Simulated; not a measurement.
Species: H3AlBO, SMILES `[BH2][Al-][OH]` (charge -1, multiplicity 3).

### Question
Give a relaxed geometry from PBE0-D3(BJ)/def2-TZVPD run with an electronic-structure code.

### Answer
One answer among several that fit: the end point of this relaxation (other conformers can exist; outside a Z-matrix the atoms follow the SMILES, hydrogens last).
Bonded distances (Å): B1–Al2 2.071, B1–H4 1.210, B1–H5 1.217, Al2–O3 1.767, O3–H6 0.961. Bond angles (°): Al2–B1–H4 123.3, Al2–B1–H5 118.9, H4–B1–H5 117.8, B1–Al2–O3 122.2, Al2–O3–H6 113.2.
